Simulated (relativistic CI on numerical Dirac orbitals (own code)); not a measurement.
Radial Dirac CI calculation of Sn II.

Command:

```sh
python run_levels.py task.json out
```

Input:

```
atom Sn  Z=50  charge=1  electrons=49
nucleus A=120  rms_radius_fm=4.6519
hamiltonian dirac-coulomb  breit=on  qed=on  c_scale=1
orbitals kli  potential=per-configuration
slater_scale 1
correlation none
mixing on
grid step=0.0125 r_max=129.7
scf mixing=0.4 start=previous max_iterations=150 tolerance=2e-08 node_fill=0.05
configurations
  [Kr] 4d10 5s2 5p
  [Kr] 4d10 5s 5p2
  [Kr] 4d10 5s2 5d
  [Kr] 4d10 5s2 6s
  [Kr] 4d10 5p3
end
```

Output:

```
SCF 1: [Kr] 4d10 5s2 5p
 iter      energy (Ha)   residual   last orbital (Ha)
    1     -6173.244425   9.09e-01     -0.35702
    2     -6175.826005   1.17e-01     -0.46225
    3     -6175.858070   6.04e-02     -0.47847
    4     -6175.870837   6.09e-03     -0.49573
    5     -6175.871029   1.08e-03     -0.49704
    6     -6175.871259   5.73e-04     -0.49720
    7     -6175.871225   1.29e-05     -0.49698
    8     -6175.871224   4.15e-05     -0.49696
    9     -6175.871226   2.20e-07     -0.49697
   10     -6175.871226   5.36e-08     -0.49697
   11     -6175.871226   2.17e-09     -0.49697
SCF 2: [Kr] 4d10 5s 5p2
 iter      energy (Ha)   residual   last orbital (Ha)
    1     -6175.617039   3.03e-02     -0.49697
    2     -6175.620362   7.22e-03     -0.50071
    3     -6175.620762   8.78e-04     -0.50137
    4     -6175.620691   5.31e-04     -0.50059
    5     -6175.620709   2.82e-05     -0.49996
    6     -6175.620712   1.80e-05     -0.49996
    7     -6175.620710   2.98e-07     -0.49996
    8     -6175.620710   1.60e-07     -0.49996
    9     -6175.620710   1.65e-08     -0.49996
SCF 3: [Kr] 4d10 5s2 5d
 iter      energy (Ha)   residual   last orbital (Ha)
    1     -6175.585838   2.54e-02     -0.24435
    2     -6175.590148   1.02e-02     -0.23519
    3     -6175.591234   3.31e-03     -0.22504
    4     -6175.591115   7.77e-04     -0.22027
    5     -6175.591120   6.46e-05     -0.22020
    6     -6175.591118   1.80e-05     -0.22019
    7     -6175.591115   2.96e-06     -0.22019
    8     -6175.591116   1.10e-06     -0.22019
      ... 14 steps not shown
SCF 5: [Kr] 4d10 5p3
 iter      energy (Ha)   residual   last orbital (Ha)
    1     -6175.287771   5.85e-02     -0.49697
    2     -6175.296786   1.38e-02     -0.50451
    3     -6175.297801   1.95e-03     -0.50589
    4     -6175.297815   6.58e-04     -0.50478
    5     -6175.297855   6.44e-05     -0.50376
    6     -6175.297861   4.96e-05     -0.50379
    7     -6175.297857   5.10e-06     -0.50377
    8     -6175.297857   1.67e-07     -0.50378
    9     -6175.297857   1.86e-08     -0.50378
orbital energies (Ha): 4s -5.3305  4p1/2 -3.9006  4p3/2 -3.6276  4d3/2 -1.3920  4d5/2 -1.3544  5s -0.7723  5p1/2 -0.5164  5p3/2 -0.4970
configuration averages (Ha): Dirac-Coulomb, Breit, QED
  5s2 5p                       -6175.871226    4.419712    2.948848
  5s 5p2                       -6175.620710    4.419661    2.948235
  5s2 5d                       -6175.591116    4.419370    2.948917
  5s2 6s                       -6175.634113    4.419471    2.949046
  5p3                          -6175.297857    4.419594    2.947574
levels: no., configuration, term, J, E (cm-1), weight
   1 5s2 5p                 2P*  1/2              0.0  0.97
   2 5s2 5p                 2P*  3/2           3909.2  0.97
   3 5s 5p2                 4P   1/2          38052.1  0.99
   4 5s 5p2                 4P   3/2          39814.7  1.00
   5 5s 5p2                 4P   5/2          42309.6  0.99
   6 5s 5p2                 2D   3/2          56883.4  0.57
   7 5s 5p2                 2D   5/2          57400.7  0.54
   8 5s2 6s                 2S   1/2          58374.2  1.00
   9 5s2 5d                 2D   3/2          75885.8  0.57
  10 5s2 5d                 2D   5/2          76638.7  0.55
  11 5s 5p2                 2S   1/2          78431.5  0.93
  12 5s 5p2                 2P   1/2          87716.8  0.94
  13 5s 5p2                 2P   3/2          90047.3  0.99
  14 5p3                    4S*  3/2         118571.7  0.99
lowest total energy -6168.532007 Ha
end: converged
```

Against the reference input this run has: start potential previous. The reference run ends at -6168.532007 Ha with Breit and QED terms. The change (start potential previous) leaves the energy and the levels as they were.

With so few configurations and no correlation, terms lie too far apart (by 10 to 50 % or more near neutrality), their order can be wrong, and levels of other configurations are missing.
